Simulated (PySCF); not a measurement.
HGe, charge +1, singlet, at a GFN2-xTB geometry (a state made from the parent by changing its charge); R2SCAN/def2-SVPD (PySCF).

Here is a job for PySCF.
```python
from pyscf import gto, scf, dft

mol = gto.M(
    atom='''
Ge   -0.00000000   -0.00000000   -0.04941072
H     0.00000000    0.00000000    1.58114315
''',
    basis='def2-svpd',
    charge=1,
    verbose=4,
)

mf = dft.RKS(mol)
mf.xc = 'r2scan'
mf.kernel()
```

Problem. Write the output that PySCF gives for this input, abridged.

Solution. 
```
PySCF version 2.14.0

[INPUT] verbose = 4
[INPUT] num. atoms = 2
[INPUT] num. electrons = 32
[INPUT] charge = 1
[INPUT] spin (= nelec alpha-beta = 2S) = 0
[INPUT] symmetry False subgroup None
[INPUT] Mole.unit = angstrom
[INPUT] Symbol           X                Y                Z      unit          X                Y                Z       unit  Magmom
[INPUT]  1 Ge     0.000000000000   0.000000000000  -0.049410720000 AA    0.000000000000   0.000000000000  -0.093372728418 Bohr   0.0
[INPUT]  2 H      0.000000000000   0.000000000000   1.581143150000 AA    0.000000000000   0.000000000000   2.987927517232 Bohr   0.0

nuclear repulsion = 10.3852261866331
number of shells = 18
number of NR pGTOs = 90
number of NR cGTOs = 46
basis = def2-svpd
ecp = {}

******** <class 'pyscf.dft.rks.RKS'> ********
method = RKS
initial guess = minao
damping factor = 0
level_shift factor = 0
DIIS = <class 'pyscf.scf.diis.CDIIS'>
diis_start_cycle = 1
diis_space = 8
diis_damp = 0
SCF conv_tol = 1e-09
SCF conv_tol_grad = None
SCF max_cycles = 50
direct_scf = True
direct_scf_tol = 1e-13
XC library pyscf.dft.libxc version 7.1.2
    S. Lehtola, C. Steigemann, M. J. T. Oliveira, and M. A. L. Marques,  SoftwareX 7, 1–5 (2018)
XC functionals = r2scan
    J. W. Furness, A. D. Kaplan, J. Ning, J. P. Perdew, and J. Sun,  J. Phys. Chem. Lett. 11, 8208–8215 (2020)
    J. W. Furness, A. D. Kaplan, J. Ning, J. P. Perdew, and J. Sun,  J. Phys. Chem. Lett. 11, 9248–9248 (2020)
    J. W. Furness, A. D. Kaplan, J. Ning, J. P. Perdew, and J. Sun,  J. Phys. Chem. Lett. 11, 8208–8215 (2020)
    J. W. Furness, A. D. Kaplan, J. Ning, J. P. Perdew, and J. Sun,  J. Phys. Chem. Lett. 11, 9248–9248 (2020)
radial grids:
    Treutler-Ahlrichs [JCP 102, 346 (1995); DOI:10.1063/1.469408] (M4) radial grids

becke partition: Becke, JCP 88, 2547 (1988); DOI:10.1063/1.454033
pruning grids: <function nwchem_prune>
grids dens level: 3
symmetrized grids: False
atomic radii adjust function: <function treutler_atomic_radii_adjust>
small_rho_cutoff = 0
Set gradient conv threshold to 3.16228e-05
Initial guess from minao.
tot grids = 30448
init E= -2076.52504528765
  HOMO = -0.264614070104252  LUMO = -0.135132453382057  gap/eV = 3.52337
cycle= 1 E= -2076.92112632753  delta_E= -0.396  |g|= 0.453  |ddm|= 1.31
  HOMO = -0.551001585867797  LUMO = -0.457311564353224  gap/eV = 2.54944
cycle= 2 E= -2076.92753434789  delta_E= -0.00641  |g|= 0.532  |ddm|= 1.44
  HOMO = -0.532622608454762  LUMO = -0.419263682678139  gap/eV = 3.08465
cycle= 3 E= -2076.96204363057  delta_E= -0.0345  |g|= 0.0219  |ddm|= 0.506
  HOMO = -0.522815194776359  LUMO = -0.406069554251163  gap/eV = 3.17681
cycle= 4 E= -2076.96225024453  delta_E= -0.000207  |g|= 0.00386  |ddm|= 0.0788
  HOMO = -0.521634359181766  LUMO = -0.405763088441807  gap/eV = 3.15302
cycle= 5 E= -2076.96225627198  delta_E= -6.03e-06  |g|= 0.0017  |ddm|= 0.0105
  HOMO = -0.521840450527528  LUMO = -0.405692133764646  gap/eV = 3.16056
cycle= 6 E= -2076.96225783824  delta_E= -1.57e-06  |g|= 0.0002  |ddm|= 0.00426
  HOMO = -0.521856694715946  LUMO = -0.405709361643302  gap/eV = 3.16053
cycle= 7 E= -2076.96225785984  delta_E= -2.16e-08  |g|= 1.1e-05  |ddm|= 0.000523
  HOMO = -0.521852881955944  LUMO = -0.405706712642295  gap/eV = 3.16050
cycle= 8 E= -2076.9622578599  delta_E= -6e-11  |g|= 1.07e-06  |ddm|= 0.0001
  HOMO = -0.521853062937231  LUMO = -0.405706825547611  gap/eV = 3.16050
Extra cycle  E= -2076.9622578599  delta_E= -4.55e-13  |g|= 8.03e-07  |ddm|= 7.81e-06
converged SCF energy = -2076.9622578599
```
